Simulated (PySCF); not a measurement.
Someone meant to run CAMB3LYP/6-31G in PySCF on C2H5O, charge -1, singlet, geometry from GFN2-xTB (a state made from the parent by changing its charge) (in this run its highest filled SCF level lies above zero, so its values depend strongly on the basis, on diffuse functions most of all).

PySCF was given this input:
```python
from pyscf import gto, scf, dft

mol = gto.M(
    atom='''
C     1.17941762   -0.15150430    0.23692887
C    -0.38798160   -0.31162093    0.14556644
O    -1.01954344    0.61424756   -0.50364590
H     1.62955271   -0.97426340    0.80034878
H     1.60324713   -0.13322841   -0.76697546
H     1.42171481    0.79097233    0.72766222
H    -0.71644446   -0.43561282    1.25272584
H    -0.53033881   -1.38309681   -0.27956602
''',
    basis='6-31g',
    charge=-1,
    verbose=4,
)

mf = dft.RKS(mol)
mf.xc = 'camb3lyp'
mf.grids.level = 0
mf.kernel()
mf.analyze()
```

It wrote (shortened):

```
PySCF version 2.14.0

[INPUT] verbose = 4
[INPUT] num. atoms = 8
[INPUT] num. electrons = 26
[INPUT] charge = -1
[INPUT] spin (= nelec alpha-beta = 2S) = 0
[INPUT] symmetry False subgroup None
[INPUT] Mole.unit = angstrom
[INPUT] Symbol           X                Y                Z      unit          X                Y                Z       unit  Magmom
[...]
nuclear repulsion = 74.3457199003886
number of shells = 25
number of NR pGTOs = 86
number of NR cGTOs = 37
basis = 6-31g
ecp = {}

******** <class 'pyscf.dft.rks.RKS'> ********
method = RKS
initial guess = minao
damping factor = 0
level_shift factor = 0
DIIS = <class 'pyscf.scf.diis.CDIIS'>
diis_start_cycle = 1
diis_space = 8
diis_damp = 0
SCF conv_tol = 1e-09
SCF conv_tol_grad = None
SCF max_cycles = 50
direct_scf = True
direct_scf_tol = 1e-13
XC library pyscf.dft.libxc version 7.1.2
    S. Lehtola, C. Steigemann, M. J. T. Oliveira, and M. A. L. Marques,  SoftwareX 7, 1–5 (2018)
XC functionals = camb3lyp
    T. Yanai, D. P. Tew, and N. C. Handy,  Chem. Phys. Lett. 393, 51 (2004)
radial grids:
    Treutler-Ahlrichs [JCP 102, 346 (1995); DOI:10.1063/1.469408] (M4) radial grids

becke partition: Becke, JCP 88, 2547 (1988); DOI:10.1063/1.454033
pruning grids: <function nwchem_prune>
grids dens level: 0
symmetrized grids: False
atomic radii adjust function: <function treutler_atomic_radii_adjust>
small_rho_cutoff = 0
Set gradient conv threshold to 3.16228e-05
Initial guess from minao.
tot grids = 6360
init E= -154.390973261452
[...]
cycle= 1 E= -154.086362549241  delta_E= 0.305  |g|= 0.968  |ddm|=  2.4
[...]
cycle= 2 E= -153.630384894798  delta_E= 0.456  |g|= 1.76  |ddm|= 6.68
[...]
cycle= 3 E= -154.289120437581  delta_E= -0.659  |g|= 0.122  |ddm|= 5.39
[...]
cycle= 4 E= -154.292161286773  delta_E= -0.00304  |g|= 0.0639  |ddm|= 0.223
[...]
cycle= 5 E= -154.293256620075  delta_E= -0.0011  |g|= 0.00503  |ddm|= 0.0693
[...]
cycle= 6 E= -154.293272044323  delta_E= -1.54e-05  |g|= 0.00102  |ddm|= 0.029
[...]
cycle= 7 E= -154.293273006454  delta_E= -9.62e-07  |g|= 0.00051  |ddm|= 0.00819
[...]
cycle= 8 E= -154.293273121371  delta_E= -1.15e-07  |g|= 0.000175  |ddm|= 0.00191
[...]
cycle= 9 E= -154.293273141412  delta_E= -2e-08  |g|= 2.08e-05  |ddm|= 0.00128
[...]
cycle= 10 E= -154.293273141889  delta_E= -4.77e-10  |g|= 4.08e-06  |ddm|= 0.000184
[...]
Extra cycle  E= -154.29327314191  delta_E= -2.01e-11  |g|= 2.89e-06  |ddm|= 3.46e-05
converged SCF energy = -154.29327314191
**** SCF Summaries ****
Total Energy =                        -154.293273141909509
Nuclear Repulsion Energy =              74.345719900388559
One-electron Energy =                 -363.046504258024243
Two-electron Energy =                  134.407511215726174
Two-electron Coulomb Energy =          155.930716828193226
DFT Exchange-Correlation Energy =      -21.523205612467038
HOMO-LUMO gap [eV] =                     9.006592793463946
**** MO energy ****
[...]
 ** Mulliken pop on meta-lowdin orthogonal AOs  **
 ** Mulliken pop  **
[...]
 ** Mulliken atomic charges  **
charge of    0C =     -0.35544
charge of    1C =      0.07997
charge of    2O =     -0.79991
charge of    3H =      0.04958
charge of    4H =      0.06979
charge of    5H =      0.06988
charge of    6H =     -0.05703
charge of    7H =     -0.05685

WARN: System has nonzero charge -1; the dipole moment is origin-dependent.
Location of origin: [0. 0. 0.]

Dipole moment(X, Y, Z, Debye):  3.26252, -1.28505,  1.18886
```

Question: Diagnose this run.

Answer: grids.level = 0 is too coarse. The run ends without an error, but with the wrong result: -154.29327 Eh against -154.26893 Eh for the correct input (-15.27 kcal/mol). Signs: electrons on the grid 26.013 in place of 26.000. Mend: leave the default.
```diff
 mf.xc = 'camb3lyp'
-mf.grids.level = 0
 mf.kernel()
```
